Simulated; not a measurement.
Reactions of BBrCl2, SMILES `ClB(Cl)Br`.

Gas-phase electronic energies from the program, PBE0-D4/def2-TZVP geometries. CBS: MP2 limit from def2 TZ/QZ plus the TZ coupled-cluster correction, frozen cores. def2 core potentials past Kr. For Br, Ge, In, Se, Sn outer-core shells are correlated without core-valence functions, which leaves a few kJ/mol of doubt a bond. Scalar relativity is left out up to krypton. Each species was taken in one conformer, which may not be the lowest.

Order these by ΔE at CCSD(T)/CBS, lowest first. (An estimate is asked.)
A. `ClB(Cl)Br` + `[CH3][SnH2][SeH]` → `CB(Cl)Br` + `[Cl][SnH2][SeH]`
B. `ClB(Cl)Br` + `[OH][Sn][Br]` → `ClB(Br)Br` + `[OH][Sn][Cl]`
C. `ClB(Cl)Br` + `C[O][SnH]([OH])[Cl]` → `ClBBr` + `C[O][Sn]([OH])([Cl])[Cl]`
D. `ClB(Cl)Br` + `CC(C)CF` → `CC(C)CB(Cl)Cl` + `FBr`
E. `ClB(Cl)Br` + `[CH3][In]([NH2])[GeH3]` → `Cl[B](Cl)[GeH3]` + `[CH3][In]([NH2])[Br]`
F. `ClB(Cl)Br` + `C[Si]N` → `NB(Cl)Br` + `C[Si]Cl`
G. `ClB(Cl)Br` + `CCCCCCC` → `CCB(Cl)Br` + `CCCCCCl`

F (-72.2 kJ/mol), A (-44.4 kJ/mol), E (-24.1 kJ/mol), C (-13.4 kJ/mol), B (+20.8 kJ/mol), G (+77.8 kJ/mol), D (+221.3 kJ/mol).

Largest T1 diagnostic: 0.017, for `[OH][Sn][Cl]`.

Wall times of runs on species here: PBE0-D4/def2-TZVP vibrational analysis (18 runs), 7 s to 3.3 min each. They ran on 2 to 4 threads of various AMD EPYC, Arm Neoverse and Intel Xeon processors (where recorded), plus one NVIDIA H100 GPU for 2 of the runs. Some shared hosts and GPUs; development build.
